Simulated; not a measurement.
## Which method gave which barrier?

Saddle point of C3H11FSi, singlet (C₃H₁₀Si (C[SiH](C)C) + HF → C₃H₉FSi (C[Si](C)(C)F) + H₂; bonds formed: Si1–F7, H2–H6; bonds broken: Si1–H2, H6–F7), PBE0-D4/def2-TZVP structure:

```xyz
16
angstrom
Si 0.1444 0.1571 0.0226
H 1.8442 0.3519 0.3449
C 0.5592 -1.6802 0.1522
C -0.4185 0.4156 -1.7311
C -1.0156 0.5056 1.4338
H 1.5784 1.2492 0.2660
F 0.7109 2.0931 0.0716
H 1.2889 -1.9879 -0.6017
H 0.9599 -1.9397 1.1358
H -0.3510 -2.2699 -0.0040
H -0.9589 1.3560 -1.8412
H 0.4457 0.4489 -2.4003
H -1.0523 -0.4152 -2.0521
H -0.4551 0.5798 2.3696
H -1.7339 -0.3109 1.5441
H -1.5464 1.4467 1.2900
```

Program: an electronic-structure code. Basis: def2-TZVPP, with def2-QZVPP for the basis limit. Cores are frozen in the correlated methods. Extrapolation: Hartree–Fock as exp(−7.88 √X), correlation as X^−2.97. Four methods, as single points on the PBE0-D4 structures, gave these electronic barriers from the start structure: 1.302, 1.384, 1.617, 2.099 eV.

Question: The methods were, in alphabetical order, BHLYP-D4, BLYP-D4, HF, PBE0-D4. Which gave which? (A judgement: the text doesn't fix the answer.)

Answer: By the calculation: BLYP-D4 1.302; PBE0-D4 1.384; BHLYP-D4 1.617; HF 2.099 eV. For comparison, CCSD(T) at an estimated basis limit (MP2 extrapolated from triple and quadruple zeta, plus CCSD(T) − MP2 in triple zeta) gives 1.498 eV.

The T1 diagnostic stays at or below 0.012.

For scale, one of the runs: CCSD(T)/def2-TZVPP, 320 basis functions, launched by `dft run in.yaml --threads 8 --pin off --events-out ev --progress --plain --max-ram 19148MiB`. Time: 5.1 min of wall clock on 8 CPU threads of an Arm Neoverse V1; the host was shared. Peak host memory: 13 GiB.
